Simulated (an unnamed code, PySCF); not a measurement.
Process, species as SMILES: [CH3][Ge]([Br])([Br])[Br] [tribromo(methyl)germane] -> [CH3][Ge]([Br])[Br] + Br atom (the Br-Ge bond at the site shown breaks; other sites are not compared here)
Structures are relaxed separately at B3LYP-D3(BJ)/def2-TZVP in the unnamed code. Frequencies are from the unnamed code or PySCF.
Geometry of the first species:
```xyz
8

C     -2.4056     0.0387    -0.0322
Ge    -0.4604     0.0074    -0.0062
Br     0.3454    -1.7538    -1.2766
Br     0.3239    -0.2411     2.1591
Br     0.4000     1.9776    -0.8682
H     -2.7479     0.8760     0.5729
H     -2.7376     0.1563    -1.0619
H     -2.7739    -0.8994     0.3786
```
Charge 0, spin multiplicity 1.

Property: bond dissociation energy (enthalpy at 298 K, with B3LYP-D3(BJ) rigid-rotor harmonic-oscillator terms), in kcal/mol. Correlated levels leave the core frozen unless marked. UHF or UKS for open shells. Spin-orbit coupling is left out. Frozen are the shells of the preceding noble gas and the d and f shells that filled before the atom's block. No relativistic terms. CBS(X,Y): correlation extrapolated as X^-3; Hartree-Fock from the larger set.

CCSD(T)/CBS(aug-cc-pVTZ,aug-cc-pVQZ) (unnamed code) gives 85.4 kcal/mol.

Task: Another calculation gave 71.4 kcal/mol. Which level was it?
A. PBE/def2-TZVPD (unnamed code)
B. revPBE/def2-TZVPD (unnamed code)
C. B97M-V/def2-TZVPD (unnamed code)
D. BLYP/def2-TZVPD (unnamed code)

Result: D, BLYP/def2-TZVPD (unnamed code). The others give 74.3 (revPBE), 79.5 (PBE), 82.1 (B97M-V) kcal/mol.
